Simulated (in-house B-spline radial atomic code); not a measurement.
## Cf3+: [Kr] 4d10 4f14 5s2 (5p1/2)1 (5p3/2)4 5d10 5f10 6s2 6p6 (with a hole in an inner shell)

Method: Dirac-Kohn-Sham LDA VWN5, spherical fractional occupations, Fermi nucleus of rms radius 5.84348 fm. Calculated with an all-electron radial atomic-structure program (B-spline basis).

Effective charges: Z_r = [3n² - l(l+1)]/(2<r>) from the radius, Z_e = n√(-2ε) from the energy, and Slater's rules. Values are occupation-weighted means over j. An effective charge above Z reflects the relativistic contraction of the inner shells.

```json
{"shell": "1s", "electrons": "2", "ε (eV)": "-135050", "<r> (bohr)": "0.01241", "Z_r": "120.86", "Z_e": "99.63", "Slater": "97.70"}
{"shell": "2s", "electrons": "2", "ε (eV)": "-25882", "<r> (bohr)": "0.05119", "Z_r": "117.20", "Z_e": "87.23", "Slater": "93.85"}
{"shell": "2p", "electrons": "6", "ε (eV)": "-21550", "<r> (bohr)": "0.0484", "Z_r": "103.31", "Z_e": "79.60", "Slater": "93.85"}
{"shell": "3s", "electrons": "2", "ε (eV)": "-6690.6", "<r> (bohr)": "0.1337", "Z_r": "100.97", "Z_e": "66.53", "Slater": "86.75"}
{"shell": "3p", "electrons": "6", "ε (eV)": "-5483.1", "<r> (bohr)": "0.1382", "Z_r": "90.44", "Z_e": "60.22", "Slater": "86.75"}
{"shell": "3d", "electrons": "10", "ε (eV)": "-4313.8", "<r> (bohr)": "0.1278", "Z_r": "82.15", "Z_e": "53.42", "Slater": "76.85"}
{"shell": "4s", "electrons": "2", "ε (eV)": "-1791.7", "<r> (bohr)": "0.2889", "Z_r": "83.08", "Z_e": "45.90", "Slater": "70.25"}
{"shell": "4p", "electrons": "6", "ε (eV)": "-1391.4", "<r> (bohr)": "0.3114", "Z_r": "73.87", "Z_e": "40.45", "Slater": "70.25"}
{"shell": "4d", "electrons": "10", "ε (eV)": "-959.72", "<r> (bohr)": "0.3249", "Z_r": "64.64", "Z_e": "33.59", "Slater": "58.85"}
{"shell": "4f", "electrons": "14", "ε (eV)": "-550.2", "<r> (bohr)": "0.3159", "Z_r": "56.97", "Z_e": "25.44", "Slater": "47.45"}
{"shell": "5s", "electrons": "2", "ε (eV)": "-434.42", "<r> (bohr)": "0.588", "Z_r": "63.78", "Z_e": "28.25", "Slater": "40.70"}
{"shell": "5p", "electrons": "5", "ε (eV)": "-292.19", "<r> (bohr)": "0.67", "Z_r": "54.48", "Z_e": "23.17", "Slater": "40.70"}
{"shell": "5d", "electrons": "10", "ε (eV)": "-158.76", "<r> (bohr)": "0.7678", "Z_r": "44.93", "Z_e": "17.08", "Slater": "27.85"}
{"shell": "6s", "electrons": "2", "ε (eV)": "-85.123", "<r> (bohr)": "1.283", "Z_r": "42.08", "Z_e": "15.01", "Slater": "12.60"}
{"shell": "6p", "electrons": "6", "ε (eV)": "-53.387", "<r> (bohr)": "1.578", "Z_r": "33.59", "Z_e": "11.89", "Slater": "12.60"}
{"shell": "5f", "electrons": "10", "ε (eV)": "-34.302", "<r> (bohr)": "1.103", "Z_r": "28.57", "Z_e": "7.94", "Slater": "17.85"}
```

The least bound orbital is 5f7/2 at -33.51 eV, while the most diffuse is 6p3/2 (<r> = 1.657 bohr against 1.116 bohr): energy order and size order differ. The part-filled 5p shell lies below the filled 6p shell in orbital energy.

For the 1s electron the small component carries 14.8 % of the norm, the zero-frequency Breit interaction raises the level by 638.4 eV, self-energy by 454.8 eV, and vacuum polarisation lowers it by 125 eV.

The density falls to 0.001 bohr⁻³ at 3.366 bohr; Σ<r²> = 49.277 bohr² gives, by the non-relativistic formula and without the paramagnetism of open shells, a Langevin diamagnetic susceptibility of -39.03×10⁻⁶ cm³/mol.

Run time: the calculation behind this needed 2.2 s of wall time on one thread (processor not recorded).
